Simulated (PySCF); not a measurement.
PySCF was given this input:
```python
from pyscf import gto, scf, dft, solvent

mol = gto.Mole()
mol.atom = '''
    Si    1.82701747   -0.15440407    0.34819552
    Si   -0.44739534   -0.56770998    0.40777960
    Cl   -1.44293390    0.74356208   -0.78114365
    H     2.52936483   -1.11854118    1.19860634
    H     2.39343570   -0.27473923   -0.99795491
    H     2.17565656    1.18314507    0.83486795
    H    -1.05172827   -0.42403509    1.73470909
    H    -0.83156221   -1.89678810   -0.07443833
'''
mol.basis = 'cc-pvdz'
mol.verbose = 4
mol.build()

mf = dft.RKS(mol)
mf.xc = 'pbe'
mf = mf.PCM()
mf.with_solvent.method = 'IEF-PCM'
mf.with_solvent.eps = 8.93
mf.with_solvent.lebedev_order = 41
mf.kernel()
```

Task: What does this run give for the number of basis functions, nuclear repulsion energy, Mulliken (on the basis functions themselves) charges in atom order, HOMO-LUMO gap, total energy, HOMO energy?

Result: 
```
Property                                                                                                                                     Result
------------------------------------------------------------------  -------------------------------------------------------------------------------
number of basis functions                                                                                                                        79
nuclear repulsion energy                                                                                                                193.5575 Eh
Mulliken (on the basis functions themselves) charges in atom order  Si1 0.06, Si2 0.21, Cl3 -0.21, H4 -0.02, H5 -0.01, H6 -0.01, H7 -0.01, H8 -0.01
HOMO-LUMO gap                                                                                                                               5.96 eV
total energy                                                                                                                          -1041.7128 Eh
HOMO energy                                                                                                                                -6.99 eV
```

Task: Roughly what does it cost on one core?

Result: roughly 50 core-seconds.
